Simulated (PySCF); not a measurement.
Exercise with solution: entropy of an ideal gas

Al(H)(F)2(NH3) (AlF₂H₄N), SMILES N.[F][AlH][F] (of its parts, which are bonded in the computed structure), neutral, multiplicity 1.

Coordinates come from a TPSSh-D3(BJ)/def2-SVP optimisation.

TPSSh-D3(BJ)/def2-SVP (PySCF 2.14.0) gives the harmonic wavenumbers 106, 135, 195, 251, 449, 574, 582, 681, 698, 767, 897, 1223, 1629, 1641, 1975, 3431, 3550, 3561 cm⁻¹ and the rotational temperatures 0.2720, 0.2582, 0.1601 K. The molar mass is 83.02 g/mol, the symmetry number 1, the spin multiplicity 1.

**Question.** Work out the entropy at 298.15 K and 1 atm in the rigid-rotor, harmonic-oscillator model.

**Answer.** 
Translation (Sackur–Tetrode at 1 atm): S = R[1.5 ln M + 2.5 ln T − 1.16487] = 163.9 J/(mol K).
Rotation: q = (√π/σ) T^1.5/√(θA θB θC) = 86100, S = R[ln q + 3/2] = 106.9 J/(mol K).
Vibration: with u = 1.4388 ν/T, each mode gives R[u/(e^u − 1) − ln(1 − e^−u)]:
| ν (cm⁻¹) | modes | u | S (J/(mol K)) |
|---|---|---|---|
| 106 | 1 | 0.51 | 13.98 |
| 135 | 1 | 0.65 | 12.02 |
| 195 | 1 | 0.94 | 9.12 |
| 251 | 1 | 1.21 | 7.21 |
| 449 | 1 | 2.17 | 3.34 |
| 574 | 1 | 2.77 | 2.08 |
| 582 | 1 | 2.81 | 2.02 |
| 681 | 1 | 3.29 | 1.38 |
| 698 | 1 | 3.37 | 1.29 |
| 767 | 1 | 3.70 | 0.99 |
| 897 | 1 | 4.33 | 0.59 |
| 1223 | 1 | 5.90 | 0.16 |
| 1629 | 1 | 7.86 | 0.03 |
| 1641 | 1 | 7.92 | 0.03 |
| 1975 | 1 | 9.53 | 0.01 |
The stiffer modes add less than 0.005 each. Sum 54.2 J/(mol K).
Spin: R ln 1 = 0.0 J/(mol K).
Total 325.0 J/(mol K); the program's own thermochemistry gives 325.0. Translation makes up 50 % and vibration 17 %. Anharmonicity, hindered rotation and orbital degeneracy are left out.
